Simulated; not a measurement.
Cost and result up the ladder for WS2(OMe)2 (C2H6O2S2W) (13 atoms). Total charge 0; singlet. Geometry: PBE-D4/def2-SVP.

```tsv
atom	x (Å)	y (Å)	z (Å)
W1	0.1291	-0.0133	0.5435
S2	-1.1478	-0.6433	2.1683
S3	2.0263	0.5684	1.3985
O4	-0.6455	1.4524	-0.3231
C5	-1.1492	2.7500	-0.0884
H6	-1.9671	2.7185	0.6633
H7	-1.5471	3.1541	-1.0425
H8	-0.3412	3.4179	0.2803
O9	0.3934	-1.4384	-0.6391
C10	0.9521	-2.7324	-0.7190
H11	2.0268	-2.7095	-0.4369
H12	0.8575	-3.0957	-1.7634
H13	0.4127	-3.4287	-0.0415
```

The program on 4 threads of Intel Xeon Platinum 8259CL on a shared host. Times are rough, and most runs start from the orbitals of an earlier one. CAM-B3LYP-D4/def2-TZVP serves as the yardstick here, not as an exact answer. Differences are given only for rows in sets of like size (and for xTB, whose basis is part of the method), since another set adds its own error. Binding counts from free atoms at the same level (W quintet, S triplet, O triplet, C triplet, H doublet; other spins of the atoms weren't run), without zero-point energy or a counterpoise term.

In the def2 sets W takes a core potential; there is no spin–orbit coupling. Correlated methods freeze 14 core orbitals; core or outer-core shells of W are correlated, in sets that lack core-valence functions. The rows differ in basis, and correlated rows in double-zeta sets carry the largest basis error.

Correlated methods converge slowly with the basis, most of all in double-zeta sets.

```json
{"level": "BHLYP-D4/def2-TZVP", "functions": "274", "wall time": "9.5 s", "binding energy per atom (eV)": "3.96", "difference from CAM-B3LYP-D4/def2-TZVP (eV)": "-0.21", "remarks": "–"}
{"level": "CAM-B3LYP-D4/def2-TZVP", "functions": "274", "wall time": "11 s", "binding energy per atom (eV)": "4.17", "difference from CAM-B3LYP-D4/def2-TZVP (eV)": "0.00", "remarks": "–"}
{"level": "MP2/def2-TZVP", "functions": "274", "wall time": "12 s", "binding energy per atom (eV)": "4.25", "difference from CAM-B3LYP-D4/def2-TZVP (eV)": "0.08", "remarks": "test for broken spin undecided"}
{"level": "BHLYP-D4/def2-TZVPD", "functions": "343", "wall time": "18 s", "binding energy per atom (eV)": "3.96", "difference from CAM-B3LYP-D4/def2-TZVP (eV)": "-0.21", "remarks": "–"}
{"level": "CCSD(T)/def2-SVP", "functions": "154", "wall time": "79 s", "binding energy per atom (eV)": "3.97", "difference from CAM-B3LYP-D4/def2-TZVP (eV)": "–", "remarks": "–"}
```
